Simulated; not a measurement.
Isolated molecules relaxed with PBE0-D4/def2-TZVP; ΔE leaves out vibrations. CCSD(T)/CBS is the MP2 limit (def2-TZVPP, def2-QZVPP) plus CCSD(T) − MP2 in def2-TZVPP, frozen cores. Functionals use def2-TZVPP. Elements past krypton have def2 core potentials. For Se, Sn outer-core shells are correlated without core-valence functions, which leaves a few kJ/mol of doubt a bond. Scalar relativity is left out up to krypton. One conformer a species, not always the lowest.

Consider the substitution at a C–Sn bond: `[CH3][SnH2][CH2]F` + `[SiH3][SeH]` → `FC[Se][SiH3]` + `[CH3][SnH3]`.

`[CH3][SnH2][CH2]F`:

Z-matrix (Å, degrees):
```
C
Sn 1 2.137
H 1 1.090 2 110.4
H 1 1.090 2 109.3 3 120.1
H 1 1.090 2 110.0 3 -120.3
C 2 2.171 1 108.3 3 -174.3
H 2 1.710 1 110.9 3 -54.9
H 2 1.714 1 111.2 3 66.9
F 6 1.390 2 109.3 1 50.2
H 6 1.093 2 110.9 1 -68.9
H 6 1.093 2 111.6 1 169.9
```

`[SiH3][SeH]`:

```xyz
6

Si    0.150    0.143    0.537
Se   -1.239   -0.538   -1.137
H     1.270   -0.810    0.735
H    -0.704    0.179    1.749
H     0.703    1.493    0.266
H    -0.179   -0.466   -2.151
```

`FC[Se][SiH3]`:

```xyz
9

F     1.976    0.663   -0.578
C     1.364    0.536    0.639
Se    0.382   -1.141    0.812
Si   -1.345   -0.573   -0.561
H     0.681    1.375    0.777
H     2.125    0.522    1.420
H    -2.412   -1.573   -0.312
H    -1.812    0.792   -0.205
H    -0.959   -0.599   -1.993
```

`[CH3][SnH3]`:

Cartesian coordinates in Å:
```
C -0.758 -0.797 -0.339
Sn 0.652 0.685 0.291
H -1.583 -0.851 0.372
H -0.274 -1.771 -0.395
H -1.154 -0.540 -1.321
H -0.106 2.214 0.387
H 1.280 0.282 1.829
H 1.943 0.779 -0.825
```

```json
{"level": "PBE-D4", "ΔE (kcal/mol)": "0.8"}
{"level": "CCSD/def2-TZVPP", "ΔE (kcal/mol)": "2.1"}
{"level": "MP2/def2-QZVPP", "ΔE (kcal/mol)": "2.3"}
{"level": "HF/CBS(def2)", "ΔE (kcal/mol)": "2.1"}
```

Task: What does CCSD(T)/CBS give? (An estimate is asked.)

Result: the program gave: +2.9 kcal/mol. The listed levels differ from it by -2.1, -0.8, -0.6, -0.8 kcal/mol.

Largest T1 diagnostic among the species: 0.012.

CCSD(T)/CBS has its own doubt, a few kJ/mol and more with outer-core shells, so smaller differences from it don't rank the levels.

Wall times of runs on species here (6 to 11 atoms): PBE-D4/def2-TZVPP single point (4 runs), 0.9 to 1.8 s each; PBE0-D4/def2-TZVPP single point (4 runs), 0.95 to 2.3 s each; PBE0-D4/def2-TZVP relaxation (4 runs), 4.8 to 32 s each; MP2/def2-QZVPP single point (4 runs), 4.7 to 18 s each; PBE0-D4/def2-TZVP vibrational analysis (3 runs), 30 to 79 s each; CCSD(T)/def2-TZVPP single point (4 runs), 10 to 82 s each. They ran on 2 to 4 threads of AMD EPYC 7B13 or Intel Xeon Platinum 8581C (where recorded). Some hosts were shared, so the times are rough. The program was a development build.
